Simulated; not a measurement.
A set of 12 reactions (hydrolysis), with CCSD(T)/CBS values in kJ/mol:

| reaction | ΔE |
| --- | --- |
| `CB[SiH](N)N` + H₂O → `N[SiH](N)O` + `BC` | -147.1 |
| `CC(=N)BCl` + H₂O → `CC(=N)BO` + HCl | -44.7 |
| `CC[N](C)[InH][Cl]` + H₂O → `[OH][InH][Cl]` + `CCNC` | -12.3 |
| `BrC[SiH]1C=N1` + H₂O → `O[SiH]1C=N1` + `CBr` | -99.5 |
| `C[N](C)[V](=[NH])([NH2])[NH2]` + H₂O → `[NH]=[V]([NH2])([NH2])[OH]` + `CNC` | -15.4 |
| `C[O][Mg][Br]` + H₂O → `[OH][Mg][Br]` + CH₃OH | 1.7 |
| `F[Si](F)([SiH3])Cl` + H₂O → `O[Si](F)(F)[SiH3]` + HCl | -12.1 |
| `C[O][Mg][Br]` + H₂O → `C[O][Mg][OH]` + HBr | 94.2 |
| `O[SiH]([SiH3])CCl` + H₂O → `OC[SiH](O)[SiH3]` + HCl | 50.4 |
| `O[SiH]([SiH3])[TeH]` + H₂O → `O[SiH](O)[SiH3]` + H₂Te | -29.5 |
| `C/C(F)=C(/C)Cl` + H₂O → `C/C(O)=C(\C)Cl` + H–F | -23.2 |
| `C[Si](C)(Cl)/C=C\[Si](F)(F)Cl` + H₂O → `C[Si](C)(O)Cl` + `C=C[Si](F)(F)Cl` | -110.0 |

Calculated with an electronic-structure code (gas phase, PBE0-D4/def2-TZVP geometries, no zero-point term in ΔE). CBS: MP2 limit from def2 TZ/QZ plus the TZ coupled-cluster correction, frozen cores. This one scheme is used for every species. Double bonds are as drawn, so ΔE can hold a change between cis and trans. Functionals use def2-TZVPP. B3LYP here is the variant with VWN-RPA as its local correlation; programs differ in this. Elements past krypton have def2 core potentials. For Br, In, Mg, Te, V outer-core shells are correlated without core-valence functions, which leaves a few kJ/mol of doubt a bond. Scalar relativity is left out up to krypton. Each species was taken in one conformer, which may not be the lowest.

**Question.** Give the mean, mean absolute and largest difference (level minus CCSD(T)/CBS, kJ/mol) for: r2SCAN-D4, PBE0-D4, B3LYP-D4, ωB97X-V, ωB97M-V, B2PLYP, r2SCAN, B3LYP, HF/def2-TZVPP, MP2/def2-TZVPP, CCSD/def2-TZVPP, SCS-MP2/def2-QZVPP, HF/CBS(def2), MP2/CBS(def2). (Best estimate.)

**Answer.** The program gave:
| level | mean | mean absolute | largest |
| --- | --- | --- | --- |
| r2SCAN-D4 | -4.8 | 5.5 | -15.5 |
| PBE0-D4 | -0.1 | 5.5 | -14.5 |
| B3LYP-D4 | -4.7 | 5.8 | -15.2 |
| ωB97X-V | -6.6 | 7.6 | -22.3 |
| ωB97M-V | -5.9 | 6.9 | -18.2 |
| B2PLYP | -8.3 | 9.0 | -15.3 |
| r2SCAN | -6.2 | 6.9 | -18.8 |
| B3LYP | -11.5 | 13.0 | -29.0 |
| HF/def2-TZVPP | -17.3 | 22.6 | -41.6 |
| MP2/def2-TZVPP | -1.4 | 2.8 | -9.2 |
| CCSD/def2-TZVPP | -6.1 | 6.6 | -15.4 |
| SCS-MP2/def2-QZVPP | -3.6 | 3.7 | -10.4 |
| HF/CBS(def2) | -17.5 | 22.6 | -41.3 |
| MP2/CBS(def2) | 2.1 | 4.4 | 8.8 |

The largest T1 diagnostic in the set is 0.030, for `[NH]=[V]([NH2])([NH2])[OH]` (customary mark 0.02).

CCSD(T)/CBS is a level of theory with its own doubt, and the functionals carry their triple-zeta basis error, so these figures describe this set and don't rank the functionals.

Wall times of runs on species here (2 to 18 atoms): PBE0-D4/def2-TZVPP single point (34 runs), 0.15 to 12 s each on 2 to 4 threads, plus one NVIDIA H100 GPU for 4 of the runs; B97M-V/def2-TZVPP single point (27 runs), 0.45 to 25 s each on 2 to 4 threads, plus one NVIDIA H100 GPU for 2 of the runs; MP2/def2-QZVPP single point (24 runs), 8 s to 2.3 min each on 2 to 4 threads, plus one NVIDIA H100 GPU for 4 of the runs; PBE0-D4/def2-TZVP vibrational analysis (25 runs), 0.8 s to 9.6 min each on 2 to 4 threads, plus one NVIDIA H100 GPU for 2 of the runs. They ran on various AMD EPYC, Arm Neoverse and Intel Xeon processors (where recorded). Some hosts and some GPUs were shared, so the times are rough. The program was a development build.
